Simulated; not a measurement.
Isoelectronic series with 7 electrons, each ion in its NIST ground configuration. All-electron calculation, Dirac Kohn-Sham, PBE, spin-unpolarised, spherical densities, point nucleus; open shells are shared between the two j in proportion to 2j + 1. Program: a radial shooting solver on a logarithmic mesh with Libxc functionals. Total energies (hartree) and orbital eigenvalues (hartree) (* marks an orbital that is empty in some or all of the ions):

ion     configuration  E (hartree)     3p1/2*     3s1/2*      2p3/2      2p1/2
K12+     [He] 2s2 2p3   -510.58909   -9.68176  -10.31660  -24.72426  -24.85583
Co20+    [He] 2s2 2p3  -1080.78087  -25.26205  -26.30066  -61.14644  -61.78475
Br28+    [He] 2s2 2p3  -1870.40278  -48.28083  -49.73900  -113.6976  -115.6899
Tc36+    [He] 2s2 2p3  -2888.06184  -79.01034  -80.91151  -182.4959  -187.3762
Sb44+    [He] 2s2 2p3  -4145.54890  -117.8330  -120.2092  -267.7045  -277.9699
Pr52+    [He] 2s2 2p3   -5658.6403  -165.2648  -168.1589  -369.5313  -388.9988
Ho60+    [He] 2s2 2p3   -7448.3219  -221.9931  -225.4614  -488.2299  -522.5167
Re68+    [He] 2s2 2p3   -9542.6943  -288.9351  -293.0525  -624.1017  -681.2983
Bi76+    [He] 2s2 2p3  -11980.0491  -367.3316  -372.1993  -777.4974  -869.1554
Pa84+    [He] 2s2 2p3  -14814.1038  -458.9047  -464.6627  -948.8183  -1091.474
Es92+    [He] 2s2 2p3  -18123.5677  -566.1403  -572.9902  -1138.515  -1356.198
Bh100+   [He] 2s2 2p3  -22031.4218  -692.8477  -701.0967  -1347.081  -1675.801

Time and hardware: 12 timed runs behind this needed 0.04 s of wall time each, on one thread (processor not recorded).
